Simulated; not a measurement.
The tin ion Sn+, configuration [Kr] 4d10 5s2 5p1 (the NIST ground configuration). All-electron calculation, Dirac Kohn-Sham, PBE, spin-unpolarised, spherical densities, finite nucleus; open shells are shared between the two j in proportion to 2j + 1; Fermi nuclear charge, rms radius 4.6519 fm. Program: a radial shooting solver on a logarithmic mesh with Libxc functionals.

Unscreened Slater integrals over Kohn-Sham orbitals (cm^-1). Large and small components are both included.

F0(5p3/2,5p3/2): 67450
F2(5p3/2,5p3/2): 35946
F0(5p3/2,5p1/2): 68688
G2(5p3/2,5p1/2): 36477
F0(5p3/2,5s1/2): 74728
G1(5p3/2,5s1/2): 47443
F0(5p3/2,4d5/2): 85444
F2(5p3/2,4d5/2): 21709
G1(5p3/2,4d5/2): 7511.3
G3(5p3/2,4d5/2): 6512.2
F0(5p1/2,5p1/2): 70016
F0(5p1/2,5s1/2): 76545
G1(5p1/2,5s1/2): 50174
F0(5p1/2,4d5/2): 88424
G3(5p1/2,4d5/2): 7395.8
F0(5s1/2,5s1/2): 85774
F0(5s1/2,4d5/2): 105310
G2(5s1/2,4d5/2): 14667
F0(4d5/2,4d5/2): 180480
F2(4d5/2,4d5/2): 90239
F4(4d5/2,4d5/2): 59285

Time and hardware: the run behind this took 0.17 s of wall time on one thread (processor not recorded).
